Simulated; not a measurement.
Dispersion coefficients C6 (hartree bohr^6) between ground-configuration atoms and ions, from the Casimir-Polder integral (3/pi) of alpha_A(iw) alpha_B(iw). Calculated with a radial shooting solver on a logarithmic mesh with Libxc functionals: scalar-relativistic Kohn-Sham, LB94 model potential, spin-polarised, spherical densities, finite nucleus; open shells are filled with parallel spins first (spin-orbit coupling, left out, can overturn this in heavy ions); Fermi nuclear charge, rms radius of each element as measured or else 0.836 A^(1/3) + 0.57 fm. Response by self-consistent Sternheimer equations with the Hartree and adiabatic LDA kernel, the relativistic mass of each level held fixed and spin-orbit coupling left out. For heavy and open-shell atoms this level of theory can miss by tens of per cent.

C6,Ti2+,Ac,Ne,Sn2+,Ge,In
Ti2+,13.63,,,,,
Ac,140.9,2488,,,,
Ne,9.101,88.57,6.110,,,
Sn2+,30.22,361.6,19.87,70.03,,
Ge,55.99,850.3,35.78,139.3,308.5,
In,68.62,1058,43.84,170.3,378.8,467.2

Static polarisabilities (bohr^3): Ti2+ ([Ar] 3d2) 4.442, Ac ([Rn] 6d1 7s2) 145.1, Ne ([Ne]) 2.594, Sn2+ ([Kr] 4d10 5s2) 12.87, Ge ([Ar] 3d10 4s2 4p2) 38.02, In ([Kr] 4d10 5s2 5p1) 50.82. The combination rule 2 Ca Cb / ((alpha_b/alpha_a) Ca + (alpha_a/alpha_b) Cb) gives 39.77 for In-Ne, against 43.84 from the integral.

Time and hardware: 6 timed runs behind this took 0.32 to 2.5 s of wall time each (median 1.1 s), on one thread (processor not recorded).
